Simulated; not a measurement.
**Molecular dynamics of F2GeH6Si**

input.yaml

```yaml
crystal:
  periodic: [false, false, false]
  atoms:
    - { symbol: Ge, position_ang: [-0.14928, -0.151365, 0.012291] }
    - { symbol: H, position_ang: [0.349778, -0.641964, 1.651685] }
    - { symbol: F, position_ang: [1.235251, 0.925379, 0.035355] }
    - { symbol: F, position_ang: [-1.029651, 0.832079, -1.207325] }
    - { symbol: H, position_ang: [-0.044376, -1.572718, -0.552038] }
    - { symbol: Si, position_ang: [-2.595432, 0.194222, 1.047192] }
    - { symbol: H, position_ang: [-3.421486, -0.465366, -0.016249] }
    - { symbol: H, position_ang: [-2.96955, -0.385963, 2.391035] }
    - { symbol: H, position_ang: [-2.778032, 1.681269, 1.07623] }
    - { symbol: H, position_ang: [-0.799125, -0.270374, 1.548224] }
basis:
  gaussian: { orbitals: def2-SVP }
hamiltonian:
  xc: pbe
md:
  timestep: 0.5
  n_steps: 200
  ensemble: nve
  temperature: 300.0
  initial_velocities: maxwell_boltzmann
  seed: 9284
```

Run as:

```bash
$ dft run input.yaml --threads 4 --pin off --max-ram 5120MiB --backend cpu --events-out ev --progress --plain --runs-dir out
```

It starts at the highest image of a converged band. Of that band: Neighbouring images differ by up to 2.5 eV, so the band resolves the path poorly. A vibrational analysis at the climbing image gives one clearly imaginary mode, 1390i cm⁻¹: a first-order saddle point.

Output, in part (one step line in 4, the closing report, with atoms numbered from 0):

```
md step     0: t =     0.00 fs  T =   300.0 K  F+E_penalty+E_count = -69893.63314050 eV  E_kin = 0.310224 eV  conserved = -69893.32291650 eV  (27 SCF iters)
md step     4: t =     2.00 fs  T =   234.3 K  F+E_penalty+E_count = -69893.56474219 eV  E_kin = 0.242296 eV  conserved = -69893.32244572 eV  (31 SCF iters)
md step     8: t =     4.00 fs  T =   147.7 K  F+E_penalty+E_count = -69893.47460346 eV  E_kin = 0.152770 eV  conserved = -69893.32183303 eV  (31 SCF iters)
md step    12: t =     6.00 fs  T =   157.8 K  F+E_penalty+E_count = -69893.48557251 eV  E_kin = 0.163188 eV  conserved = -69893.32238482 eV  (31 SCF iters)
md step    16: t =     8.00 fs  T =   165.9 K  F+E_penalty+E_count = -69893.49418776 eV  E_kin = 0.171581 eV  conserved = -69893.32260650 eV  (31 SCF iters)
md step    20: t =    10.00 fs  T =   114.5 K  F+E_penalty+E_count = -69893.44062947 eV  E_kin = 0.118419 eV  conserved = -69893.32221062 eV  (31 SCF iters)
md step    24: t =    12.00 fs  T =    78.5 K  F+E_penalty+E_count = -69893.40307824 eV  E_kin = 0.081147 eV  conserved = -69893.32193139 eV  (31 SCF iters)
md step    28: t =    14.00 fs  T =   118.9 K  F+E_penalty+E_count = -69893.44505336 eV  E_kin = 0.123000 eV  conserved = -69893.32205324 eV  (31 SCF iters)
md step    32: t =    16.00 fs  T =   212.2 K  F+E_penalty+E_count = -69893.54174494 eV  E_kin = 0.219426 eV  conserved = -69893.32231871 eV  (30 SCF iters)
md step    36: t =    18.00 fs  T =   311.5 K  F+E_penalty+E_count = -69893.64435472 eV  E_kin = 0.322124 eV  conserved = -69893.32223025 eV  (28 SCF iters)
md step    40: t =    20.00 fs  T =   434.6 K  F+E_penalty+E_count = -69893.77194921 eV  E_kin = 0.449436 eV  conserved = -69893.32251335 eV  (29 SCF iters)
md step    44: t =    22.00 fs  T =   523.4 K  F+E_penalty+E_count = -69893.86456232 eV  E_kin = 0.541194 eV  conserved = -69893.32336802 eV  (29 SCF iters)
md step    48: t =    24.00 fs  T =   470.1 K  F+E_penalty+E_count = -69893.80831209 eV  E_kin = 0.486136 eV  conserved = -69893.32217591 eV  (30 SCF iters)
md step    52: t =    26.00 fs  T =   499.1 K  F+E_penalty+E_count = -69893.83821323 eV  E_kin = 0.516150 eV  conserved = -69893.32206330 eV  (30 SCF iters)
md step    56: t =    28.00 fs  T =   657.3 K  F+E_penalty+E_count = -69894.00228505 eV  E_kin = 0.679712 eV  conserved = -69893.32257304 eV  (28 SCF iters)
md step    60: t =    30.00 fs  T =   830.9 K  F+E_penalty+E_count = -69894.18179998 eV  E_kin = 0.859184 eV  conserved = -69893.32261552 eV  (30 SCF iters)
md step    64: t =    32.00 fs  T =   978.7 K  F+E_penalty+E_count = -69894.33511502 eV  E_kin = 1.012076 eV  conserved = -69893.32303863 eV  (29 SCF iters)
md step    68: t =    34.00 fs  T =  1033.6 K  F+E_penalty+E_count = -69894.39126997 eV  E_kin = 1.068836 eV  conserved = -69893.32243386 eV  (29 SCF iters)
md step    72: t =    36.00 fs  T =  1091.4 K  F+E_penalty+E_count = -69894.45094025 eV  E_kin = 1.128600 eV  conserved = -69893.32234019 eV  (30 SCF iters)
md step    76: t =    38.00 fs  T =  1166.9 K  F+E_penalty+E_count = -69894.52939867 eV  E_kin = 1.206666 eV  conserved = -69893.32273278 eV  (29 SCF iters)
md step    80: t =    40.00 fs  T =  1184.9 K  F+E_penalty+E_count = -69894.54775884 eV  E_kin = 1.225287 eV  conserved = -69893.32247194 eV  (30 SCF iters)
md step    84: t =    42.00 fs  T =  1196.9 K  F+E_penalty+E_count = -69894.55969052 eV  E_kin = 1.237713 eV  conserved = -69893.32197754 eV  (31 SCF iters)
md step    88: t =    44.00 fs  T =  1309.9 K  F+E_penalty+E_count = -69894.67657365 eV  E_kin = 1.354573 eV  conserved = -69893.32200080 eV  (29 SCF iters)
md step    92: t =    46.00 fs  T =  1515.2 K  F+E_penalty+E_count = -69894.88948964 eV  E_kin = 1.566827 eV  conserved = -69893.32266214 eV  (30 SCF iters)
md step    96: t =    48.00 fs  T =  1674.8 K  F+E_penalty+E_count = -69895.05481962 eV  E_kin = 1.731913 eV  conserved = -69893.32290634 eV  (31 SCF iters)
md step   100: t =    50.00 fs  T =  1741.7 K  F+E_penalty+E_count = -69895.12338085 eV  E_kin = 1.801085 eV  conserved = -69893.32229610 eV  (30 SCF iters)
md step   104: t =    52.00 fs  T =  1833.0 K  F+E_penalty+E_count = -69895.21770239 eV  E_kin = 1.895487 eV  conserved = -69893.32221534 eV  (30 SCF iters)
md step   108: t =    54.00 fs  T =  1972.0 K  F+E_penalty+E_count = -69895.36189536 eV  E_kin = 2.039251 eV  conserved = -69893.32264465 eV  (29 SCF iters)
md step   112: t =    56.00 fs  T =  2076.8 K  F+E_penalty+E_count = -69895.47012522 eV  E_kin = 2.147559 eV  conserved = -69893.32256643 eV  (29 SCF iters)
md step   116: t =    58.00 fs  T =  2154.0 K  F+E_penalty+E_count = -69895.54975431 eV  E_kin = 2.227439 eV  conserved = -69893.32231563 eV  (28 SCF iters)
md step   120: t =    60.00 fs  T =  2247.9 K  F+E_penalty+E_count = -69895.64700151 eV  E_kin = 2.324503 eV  conserved = -69893.32249860 eV  (28 SCF iters)
md step   124: t =    62.00 fs  T =  2315.5 K  F+E_penalty+E_count = -69895.71738003 eV  E_kin = 2.394416 eV  conserved = -69893.32296359 eV  (29 SCF iters)
md step   128: t =    64.00 fs  T =  2269.9 K  F+E_penalty+E_count = -69895.67015599 eV  E_kin = 2.347304 eV  conserved = -69893.32285239 eV  (29 SCF iters)
md step   132: t =    66.00 fs  T =  2149.2 K  F+E_penalty+E_count = -69895.54470962 eV  E_kin = 2.222439 eV  conserved = -69893.32227100 eV  (27 SCF iters)
md step   136: t =    68.00 fs  T =  2071.9 K  F+E_penalty+E_count = -69895.46491177 eV  E_kin = 2.142523 eV  conserved = -69893.32238884 eV  (29 SCF iters)
md step   140: t =    70.00 fs  T =  2027.3 K  F+E_penalty+E_count = -69895.41896605 eV  E_kin = 2.096430 eV  conserved = -69893.32253564 eV  (29 SCF iters)
md step   144: t =    72.00 fs  T =  1981.7 K  F+E_penalty+E_count = -69895.37151103 eV  E_kin = 2.049228 eV  conserved = -69893.32228350 eV  (29 SCF iters)
md step   148: t =    74.00 fs  T =  1984.6 K  F+E_penalty+E_count = -69895.37418546 eV  E_kin = 2.052223 eV  conserved = -69893.32196218 eV  (29 SCF iters)
md step   152: t =    76.00 fs  T =  2102.5 K  F+E_penalty+E_count = -69895.49622483 eV  E_kin = 2.174138 eV  conserved = -69893.32208672 eV  (29 SCF iters)
md step   156: t =    78.00 fs  T =  2298.5 K  F+E_penalty+E_count = -69895.69961626 eV  E_kin = 2.376826 eV  conserved = -69893.32279008 eV  (29 SCF iters)
md step   160: t =    80.00 fs  T =  2430.5 K  F+E_penalty+E_count = -69895.83625471 eV  E_kin = 2.513335 eV  conserved = -69893.32292009 eV  (29 SCF iters)
md step   164: t =    82.00 fs  T =  2469.2 K  F+E_penalty+E_count = -69895.87587679 eV  E_kin = 2.553357 eV  conserved = -69893.32251945 eV  (30 SCF iters)
md step   168: t =    84.00 fs  T =  2493.8 K  F+E_penalty+E_count = -69895.90130067 eV  E_kin = 2.578764 eV  conserved = -69893.32253708 eV  (29 SCF iters)
md step   172: t =    86.00 fs  T =  2517.9 K  F+E_penalty+E_count = -69895.92631570 eV  E_kin = 2.603730 eV  conserved = -69893.32258547 eV  (29 SCF iters)
md step   176: t =    88.00 fs  T =  2534.5 K  F+E_penalty+E_count = -69895.94337065 eV  E_kin = 2.620836 eV  conserved = -69893.32253475 eV  (29 SCF iters)
md step   180: t =    90.00 fs  T =  2546.3 K  F+E_penalty+E_count = -69895.95571845 eV  E_kin = 2.633082 eV  conserved = -69893.32263647 eV  (29 SCF iters)
md step   184: t =    92.00 fs  T =  2525.8 K  F+E_penalty+E_count = -69895.93464645 eV  E_kin = 2.611927 eV  conserved = -69893.32271982 eV  (28 SCF iters)
md step   188: t =    94.00 fs  T =  2446.5 K  F+E_penalty+E_count = -69895.85259189 eV  E_kin = 2.529893 eV  conserved = -69893.32269860 eV  (28 SCF iters)
md step   192: t =    96.00 fs  T =  2317.7 K  F+E_penalty+E_count = -69895.71912438 eV  E_kin = 2.396692 eV  conserved = -69893.32243246 eV  (29 SCF iters)
md step   196: t =    98.00 fs  T =  2203.9 K  F+E_penalty+E_count = -69895.60130599 eV  E_kin = 2.279036 eV  conserved = -69893.32226987 eV  (29 SCF iters)
md step   200: t =   100.00 fs  T =  2135.1 K  F+E_penalty+E_count = -69895.53035622 eV  E_kin = 2.207818 eV  conserved = -69893.32253814 eV  (27 SCF iters)
Total energy: -69895.53039754 eV, -2568.6133652175 hartree
Atom 0 at     0.389254    -0.199781    -0.153203 Å, force     1.056509    -0.298415    -1.906948 eV/Å
Atom 1 at     1.316927    -1.043295     0.848998 Å, force    -1.228931     0.347235     0.094895 eV/Å
Atom 2 at     1.687191     0.924335    -0.587653 Å, force    -0.535842     0.284485     0.345550 eV/Å
Atom 3 at    -1.190809     0.591533    -0.044433 Å, force     0.439601     0.260535     1.144885 eV/Å
Atom 4 at    -0.010165    -0.728420    -1.568802 Å, force     0.335302    -0.568586     0.311857 eV/Å
Atom 5 at    -4.008771     0.433138     1.190676 Å, force     0.956854    -0.218037    -0.657704 eV/Å
Atom 6 at    -3.299090    -0.882075     0.982819 Å, force    -0.201884    -0.143125     0.355442 eV/Å
Atom 7 at    -5.435151     0.230072     1.524533 Å, force    -0.379473    -0.028823     0.187983 eV/Å
Atom 8 at    -3.874308     0.971444    -0.226840 Å, force    -0.170887     0.358838     0.480230 eV/Å
Atom 9 at    -3.266273     1.182445     2.289320 Å, force    -0.271249     0.005893    -0.356190 eV/Å
Dipole moment:     0.079030    -0.388723     0.224234 e Å
```

The run went to its last step. The conserved energy stayed within 0.13 meV per atom of its start (net change 0.038 meV per atom), so the integration is sound. The kinetic energy rose, since the run started high on the potential surface and went downhill. It ends in pieces (F2GeH2 + H4Si), so much of that is their flight and rotation, not heat. A run of 0.1 ps of so small a system gives no equilibrium averages. The orbitals stay closed-shell, which can raise the energy where a bond breaks towards radicals; this wasn't checked here.

Between its relaxed ends the band would form Ge1–Si6, H2–H10 and break Ge1–H2, Si6–H10. These pairs go: Ge1–Si6 2.68 → 4.64 Å, H2–H10 1.21 → 5.29 Å, Ge1–H2 1.78 → 1.61 Å, Si6–H10 1.92 → 1.52 Å. In the last frame they stand as before the step (other bonds may differ from the relaxed reactants and products). Also parted: Ge1–H10 1.67 → 4.61 Å. It ends as F2GeH2 + H4Si. Pairs count as bonded within 1.25 times the sum of covalent radii (0.12 Å more for H–H).

Last frame:

```xyz
10
Properties=species:S:1:pos:R:3
Ge 0.389 -0.200 -0.153
H 1.317 -1.043 0.849
F 1.687 0.924 -0.588
F -1.191 0.592 -0.044
H -0.010 -0.728 -1.569
Si -4.009 0.433 1.191
H -3.299 -0.882 0.983
H -5.435 0.230 1.524
H -3.874 0.971 -0.227
H -3.266 1.182 2.289
```

The run took 3.5 min on 4 threads of Arm Neoverse V1, with other jobs on the host, peak memory 0.17 GiB.
